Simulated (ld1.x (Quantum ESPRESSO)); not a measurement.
Varying the RRKJ potential for P (Z = 15)

Base potential:

phosphorus (P), norm-conserving RRKJ (Kleinman–Bylander form), made with ld1.x (Quantum ESPRESSO) 7.5 (PBE, scalar-relativistic). Core [Ne], reference 3s2 3p2 (charge +1). Waves: 3s (bound): rc 1.35 bohr; 3p (bound): rc 1.45 bohr. Local part: all-electron potential smoothed inside 1.40 bohr (lloc = -1). Core correction: none.

Cutoffs, loose and tight: the cutoffs (Ry, on a coarse ladder) from which the occupation-weighted sum of valence levels, in a spherical-Bessel basis at the reference potential, stays within 10 and 1 mRy of its value at 400 Ry. They do not see the model core or the augmentation charge, which bear on the density cutoff. Test errors are all-electron minus pseudo excitation energies from the reference, over the configurations 3s2 3p3; 3s2 3p1; 3s2 3p0; 3s2 3p2.5; 3s1 3p4; 3s2 3p3.3; 3s0 3p5. A dash means not determined; rows that change the core or the reference have their own tests.

| change | outcome | cutoff, loose | cutoff, tight | bound ghosts | largest test error (meV) |
| --- | --- | --- | --- | --- | --- |
| base | generated | 18 Ry | 40 Ry | none | +39 |
| all radii scaled by about 0.79 (s 1.06, p 1.14 bohr); local potential all-electron potential smoothed inside 1.10 bohr (lloc = -1) | failed: compute_chi: n is too large | – | – | – | – |
| all radii scaled by about 0.88 (s 1.18, p 1.28 bohr); local potential all-electron potential smoothed inside 1.22 bohr (lloc = -1) | failed: compute_chi: n is too large | – | – | – | – |
| all radii scaled by about 1.17 (s 1.58, p 1.70 bohr); local potential all-electron potential smoothed inside 1.64 bohr (lloc = -1) | failed: compute_phi: phi has nodes before r_c | – | – | – | – |
| all radii scaled by about 1.28 (s 1.72, p 1.86 bohr); local potential all-electron potential smoothed inside 1.80 bohr (lloc = -1) | failed: compute_phi: phi has nodes before r_c | – | – | – | – |
| all radii scaled by about 1.34 (s 1.82, p 1.94 bohr); local potential all-electron potential smoothed inside 1.88 bohr (lloc = -1) | failed: compute_phi: phi has nodes before r_c | – | – | – | – |

Task: What comes out with this change to the base: all radii scaled by about 1.04 (s 1.40, p 1.52 bohr); local potential all-electron potential smoothed inside 1.46 bohr (lloc = -1)?

Result: outcome: generated; cutoff, loose: 21 Ry; cutoff, tight: 35 Ry; bound ghosts: none; largest test error (meV): +37.

Task: What comes out with this change to the base: all radii scaled by about 0.96 (s 1.30, p 1.40 bohr); local potential all-electron potential smoothed inside 1.36 bohr (lloc = -1)?

Result: outcome: generated; cutoff, loose: 35 Ry; cutoff, tight: 50 Ry; bound ghosts: none; largest test error (meV): +49.

Reading the sweep of the scale of all radii (base = 1) (base included, trends over the rows without a ghost): The generation fails at 0.79, 0.88, 1.17, 1.28, 1.34.

Timing: 8 timed runs behind this (5 unconverged or failed) lasted 0.54 to 2.5 s of wall time each (median 0.56 s), on one thread (processor not recorded).
